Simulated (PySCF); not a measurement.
Species: C4H11ClSi2.
Atom-mapped SMILES: `[CH3:1][Si@H:2]1[CH2:3][Si@@H:4]([CH2:5][Cl:6])[CH2:7]1` (hydrogens: H8, H9, H10 on C1; H11 on Si2; H12, H13 on C3; H14 on Si4; H15, H16 on C5; H17, H18 on C7)

The same species was optimised twice, with GFN2-xTB and with PBE0-D3(BJ)/def2-SVP (PySCF), and the same property calculations (PySCF, gas phase) were run on both structures.

| coordinate | GFN2-xTB | PBE0-D3(BJ)/def2-SVP | change |
| --- | --- | --- | --- |
| C1–Si2 (Å) | 1.897 | 1.877 | -0.020 |
| C3–Si4 (Å) | 1.913 | 1.894 | -0.019 |
| Si2–C3 (Å) | 1.925 | 1.906 | -0.019 |
| Si4–C5 (Å) | 1.911 | 1.894 | -0.017 |
| Si4–C7 (Å) | 1.917 | 1.902 | -0.015 |
| Si2–C7 (Å) | 1.924 | 1.910 | -0.014 |
| C5–Cl6 (Å) | 1.784 | 1.793 | +0.009 |
| Si2–C7–Si4 (°) | 91.6 | 87.1 | -4.5 |
| Si2–C3–Si4 (°) | 91.7 | 87.5 | -4.2 |
| C3–Si4–C7 (°) | 88.3 | 91.6 | +3.3 |
| C3–Si2–C7 (°) | 87.8 | 91.0 | +3.2 |
| C3–Si4–C5 (°) | 112.0 | 110.8 | -1.2 |
| C1–Si2–C7 (°) | 113.7 | 112.6 | -1.1 |
| C1–Si2–C3 (°) | 113.7 | 112.8 | -0.9 |
| Si4–C5–Cl6 (°) | 108.7 | 109.5 | +0.8 |
| C3–Si4–C5–Cl6 (°) | -71 | -65 | +6 |

Rotational constants: A = 2779, B = 719.1, C = 676.9 MHz (GFN2-xTB) against A = 2546, B = 809.4, C = 745.3 MHz (PBE0-D3(BJ)/def2-SVP). Point groups within 0.08 Å: C1 and C1.

On the GFN2-xTB structure: lowest singlet, TDDFT (eV) 6.65 [wB97X-D/def2-SVPD]; isotropic polarisability (au) 110.9 [wB97X-D/def2-SVPD]; HOMO (eV) -9.42 [wB97X-D/def2-SVPD]; LUMO (eV) 1.66 [wB97X-D/def2-SVPD]; dipole (D) 2.21 [wB97X-D/def2-SVPD]; HOMO (eV) -7.61 [PBE0/pcSseg-1]; LUMO (eV) 0.19 [PBE0/pcSseg-1]; dipole (D) 2.23 [PBE0/pcSseg-1]; GIAO shielding of C1 (ppm) 187.1 [PBE0/pcSseg-1]; GIAO shielding of Si2 (ppm) 360.0 [PBE0/pcSseg-1]; GIAO shielding of C3/C7 (mean) (ppm) 184.7 [PBE0/pcSseg-1]; GIAO shielding of Si4 (ppm) 360.1 [PBE0/pcSseg-1]; GIAO shielding of C5 (ppm) 153.0 [PBE0/pcSseg-1]; GIAO shielding of Cl6 (ppm) 942.1 [PBE0/pcSseg-1].

What do these properties become on the PBE0-D3(BJ)/def2-SVP structure?

```
                                    property              level  on GFN2-xTB  on PBE0-D3(BJ)/def2-SVP  change
                  lowest singlet, TDDFT (eV)  wB97X-D/def2-SVPD         6.65                     6.64   -0.01
               isotropic polarisability (au)  wB97X-D/def2-SVPD        110.9                    110.9     0.0
                                   HOMO (eV)  wB97X-D/def2-SVPD        -9.42                    -9.38   +0.04
                                   LUMO (eV)  wB97X-D/def2-SVPD         1.66                     1.67   +0.01
                                  dipole (D)  wB97X-D/def2-SVPD         2.21                     2.08   -0.13
energy, GFN2-xTB geometry as zero (kcal/mol)  wB97X-D/def2-SVPD          0.0                     -2.9    -2.9
                                   HOMO (eV)      PBE0/pcSseg-1        -7.61                    -7.59   +0.02
                                   LUMO (eV)      PBE0/pcSseg-1         0.19                     0.20   +0.01
                                  dipole (D)      PBE0/pcSseg-1         2.23                     2.11   -0.12
energy, GFN2-xTB geometry as zero (kcal/mol)      PBE0/pcSseg-1          0.0                     -2.6    -2.6
                  GIAO shielding of C1 (ppm)      PBE0/pcSseg-1        187.1                    184.1    -3.0
                 GIAO shielding of Si2 (ppm)      PBE0/pcSseg-1        360.0                    358.3    -1.7
        GIAO shielding of C3/C7 (mean) (ppm)      PBE0/pcSseg-1        184.7                    186.8    +2.1
                 GIAO shielding of Si4 (ppm)      PBE0/pcSseg-1        360.1                    359.0    -1.1
                  GIAO shielding of C5 (ppm)      PBE0/pcSseg-1        153.0                    150.3    -2.7
                 GIAO shielding of Cl6 (ppm)      PBE0/pcSseg-1        942.1                    931.7   -10.4
```

The heavy atoms differ by 0.197 Å rms after alignment. Among bonds between heavy atoms C1–Si2, Si2–C3 and C3–Si4 change most and about equally (-0.020 to -0.019 Å). Changes are differences of the printed values. Neither structure is proved a minimum here.

Conformer computed: `[CH3:1][Si@H:2]1[CH2:3][Si@@H:4]([CH2:5][Cl:6])[CH2:7]1`: C3–Si4–C5–Cl6 -65°.

Note: wB97X-D ran without an empirical dispersion term, which enters the total energy and its gradient alone.

Wall-clock times with 18 atoms in the input: PBE0/pcSseg-1 NMR shielding (2 runs), 30 to 89 s each; PBE0-D3(BJ)/def2-SVP geometry optimisation, 2.8 min; TDDFT wB97X-D/def2-SVPD (2 runs), 3 to 5.3 min each. They ran on one thread of Arm Neoverse V2 or Intel Xeon at 2.5 GHz. This isn't a like-for-like benchmark. The hosts were shared with other jobs.
